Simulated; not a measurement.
`CC(F)[TeH]` + `N[PH][AlH2]` → `NP[TeH]` + `C[CH](F)[AlH2]` at 298.15 K and 1 bar (redistribution).

Calculated with an electronic-structure code (gas phase, PBE0-D4/def2-TZVP geometries, no zero-point term in ΔE). CCSD(T)/CBS is the MP2 limit (def2-TZVPP, def2-QZVPP) plus CCSD(T) − MP2 in def2-TZVPP, frozen cores. def2 core potentials past Kr. For Te outer-core shells are correlated without core-valence functions, which leaves a few kJ/mol of doubt a bond. Each species was taken in one conformer, which may not be the lowest.

```tsv
species	CCSD(T)/CBS energy (Eh)	H − E (kJ/mol)	S (J/(mol·K))
`CC(F)[TeH]`	-446.61300	186.1	334.5
`N[PH][AlH2]`	-640.64711	147.2	313.9
`NP[TeH]`	-665.78256	130.7	319.7
`C[CH](F)[AlH2]`	-421.48707	202.6	328.8
```

H − E and S are ideal-gas, rigid-rotor, harmonic terms from PBE0-D4/def2-TZVP, for one conformer and one mirror image of each species. 1 Eh = 2625.50 kJ/mol, R = 8.31446 J/(mol·K).

**Question.** By hand: ΔE, ΔH, ΔS and ΔG.

**Answer.** ΔE = (-665.78256) + (-421.48707) − (-446.61300) − (-640.64711) = -0.00952 Eh = -25.0 kJ/mol. Δ(H − E) = 130.7 + 202.6 − 186.1 − 147.2 = 0.0, so ΔH = -25.0 kJ/mol. ΔS = 319.7 + 328.8 − 334.5 − 313.9 = 0.1 J/(mol·K). ΔG = -25.0 − 298.15 × (0.1)/1000 = -25.0 kJ/mol.

**Question.** By hand: the equilibrium constant, and the temperature at which ΔG would vanish if ΔH and ΔS stayed fixed.

**Answer.** log₁₀ K = −ΔG/(RT ln 10) = 4.4. ΔH and −TΔS have one sign here, so there is no such temperature. One of them is within its doubt of zero, so this could turn.

The number of gas molecules stays the same, so ΔS is small and ΔH decides. A doubt of 5 kJ/mol in ΔE shifts log₁₀ K by 0.9 here. Other conformers and mirror images would add mixing entropy, several J/(mol·K) or more a flexible species. These are equilibria of isolated gas molecules and say nothing of rates. Largest T1 diagnostic: 0.013 (customary marks: 0.02 for closed shells, 0.045 for open ones).

Wall-clock times of runs on species here (7 to 10 atoms): PBE0-D4/def2-TZVPP single point (4 runs), 2.5 to 3.3 s each; MP2/def2-QZVPP single point (4 runs), 11 to 24 s each; PBE0-D4/def2-TZVP relaxation (4 runs), 25 to 56 s each; CCSD(T)/def2-TZVPP single point (4 runs), 30 s to 1.9 min each; PBE0-D4/def2-TZVP vibrational analysis (4 runs), 60 s to 2.4 min each. They ran on 2 to 4 threads of various AMD EPYC and Arm Neoverse processors. The hosts were shared, and the program was a development build.
